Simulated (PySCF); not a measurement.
**Two-component Hartree-Fock for U⁶⁵⁺ (uranium, charge +65)**

Start: [Ar] 3d9; 3d3/2 filled at m_j = -1/2, +1/2, +3/2; 3d5/2 filled at m_j = -5/2, -3/2, -1/2, +1/2, +3/2, +5/2. Calculated with PySCF 2.14 in an uncontracted even-tempered set (15 s from 22 bohr⁻², ratio 2.8; 13 p from 29 bohr⁻², ratio 2.8; 8 d from 29 bohr⁻², ratio 2.8; 3 f from 100 bohr⁻², ratio 3): generalised Hartree-Fock with the X2C-1e Hamiltonian and a Gaussian nucleus; one run each with spin-orbit coupling (SO) screened by Boettger's factors, then bare. This is a chosen level, not necessarily the ground level.

```tsv
spinor shell	electrons	ε, screened SO (eV)	ε, bare SO (eV)	weight of nominal j (bare SO)	rms radius, bare SO (bohr)
1s1/2	2	-120610.0	-120606.6	1.000	0.0153
2s1/2	2	-26140.7	-26139.8	1.000	0.0617
2p1/2	2	-25359.7	-25444.5	1.000	0.0515
2p3/2	4	-21512.0	-21491.4	1.000	0.0612
3s1/2	2	-9552.3	-9552.1	1.000	0.155
3p1/2	2	-9206.4	-9226.8	1.000	0.146
3p3/2	4	-8262.0	-8256.8	1.000	0.165
3d3/2	3	-7767.8	-7783.2	1.000	0.140
3d5/2	6	-7573.4	-7564.4	1.000	0.145
```

```tsv
quantity	screened SO	bare SO
E (hartree)	-24111.46244	-24115.28754
M_J	3/2	3/2
⟨J²⟩	3.750	3.750
⟨L²⟩	6.167	6.177
⟨S²⟩	0.917	0.927
```

Each row is a mean over spinors that exchange with the open shell spreads.

Breit and QED terms are absent; they matter most for the inner s and p1/2 levels.

Densities and radii are taken from the X2C orbitals without a picture-change correction, which distorts them close to the nucleus.
